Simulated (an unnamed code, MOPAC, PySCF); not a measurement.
adamantane-like cage (HGe)3(trifluoromethylGe)O6, neutral singlet in the gas phase. The geometry has C3v symmetry (within 0.05 Å) and had no frequency check at the DFT level, so a distortion to lower symmetry isn't ruled out.

Cartesian coordinates (Å):
```xyz
17

Ge     0.6047     0.6048     0.6042
Ge     0.6226    -1.5161    -1.5330
Ge    -1.5337     0.6225    -1.5154
Ge    -1.5155    -1.5331     0.6238
O      1.5598    -0.4426    -0.4593
O     -0.4592     1.5598    -0.4428
O     -0.4421    -0.4585     1.5602
O     -2.4512    -0.4552    -0.4378
O     -0.4386    -2.4512    -0.4541
O     -0.4556    -0.4393    -2.4508
H      1.4979    -2.3841    -2.4151
H     -2.4161     1.4978    -2.3833
H     -2.3830    -2.4150     1.4999
C      1.7492     1.7492     1.7477
F      2.5180     2.5395     1.0008
F      2.5400     1.0030     2.5166
F      1.0031     2.5185     2.5383
```
Charge 0, multiplicity 1.

All levels are single points at this geometry (PBE0-D3(BJ)/def2-SVP); Pople sets use spherical d functions. Orbital energies aren't observables, and empty levels follow the basis.

AM1 in MOPAC gives dipole (D) = 3.83.

Q: Estimate the dipole (D) from each of these levels: B3LYP-D3(BJ)/def2-SVP in the unnamed code; PBE/6-31G* in PySCF; HF/6-31G* in PySCF; PM3 in MOPAC; PM6 in MOPAC.

A: 
```json
[
 {"level": "B3LYP-D3(BJ)/def2-SVP in the unnamed code", "dipole (D)": "2.00"},
 {"level": "PBE/6-31G* in PySCF", "dipole (D)": "1.39"},
 {"level": "HF/6-31G* in PySCF", "dipole (D)": "2.47"},
 {"level": "PM3 in MOPAC", "dipole (D)": "3.19"},
 {"level": "PM6 in MOPAC", "dipole (D)": "3.55"}
]
```
